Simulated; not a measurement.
Species: C4H8, charge 0, singlet. C4H8 (but-1-ene, SMILES C=CCC).
B3LYP-D3(BJ)/def2-TZVP minimum from the program:
```
C
H 1 1.0930
H 1 1.0958 2 106.70
C 1 1.4976 2 109.53 3 -117.97
C 4 1.3267 1 125.34 2 -3.17
H 5 1.0825 4 121.76 1 -179.40
H 5 1.0846 6 116.82 4 179.85
H 4 1.0881 5 118.95 6 -0.39
C 1 1.5323 2 110.02 3 117.85
H 9 1.0914 1 110.81 2 60.95
H 9 1.0914 10 108.23 1 122.00
H 9 1.0923 10 107.72 11 116.35
```
Charge 0, spin multiplicity 1.

Total energies in hartree. Open shells are spin-unrestricted; no spin-orbit coupling. Cores are frozen in correlated methods. No relativity. For partners of very few electrons the exact lower level stands in for a higher one.

| species | HF/cc-pVTZ | CCSD(T)/cc-pVTZ | HF/cc-pVQZ | CCSD(T)/cc-pVQZ | CCSD(T)/cc-pVDZ | CCSDT(Q)/cc-pVDZ |
|---|---|---|---|---|---|---|
| 1: C4H8 (SMILES C=CCC) | -156.16405 | -156.92162 | -156.17416 | -156.96786 | -156.75417 | -156.75635 |
| 2: C (triplet) | -37.69157 | -37.78076 | -37.69331 | -37.78654 | -37.76038 | -37.76071 |
| 3: H (doublet) | -0.49981 | -0.49981 | -0.49995 | -0.49995 | -0.49928 | -0.49928 |

### Question
Work out the atomisation energy (electronic, to ground-state atoms) in kcal/mol: take Hartree-Fock from cc-pVQZ, extrapolate the CCSD(T) correlation energy as X^-3 (X = 3, 4), and add CCSDT(Q) - CCSD(T) in cc-pVDZ. 1 hartree = 627.51 kcal/mol.

### Answer

Species 1: correlation (64·(-0.79370) - 27·(-0.75757))/37 = -0.82007; step -0.00218; E1 = -156.17416 + (-0.82007) + (-0.00218) = -156.99641
Species 2: correlation (64·(-0.09323) - 27·(-0.08919))/37 = -0.09618; step -0.00033; E2 = -37.69331 + (-0.09618) + (-0.00033) = -37.78982
Species 3: correlation (64·(0.00000) - 27·(0.00000))/37 = 0.00000; step +0.00000; E3 = -0.49995 + (0.00000) + (+0.00000) = -0.49995
-1·E1 +4·E2 +8·E3 = 1.83753 hartree = 1153.1 kcal/mol.
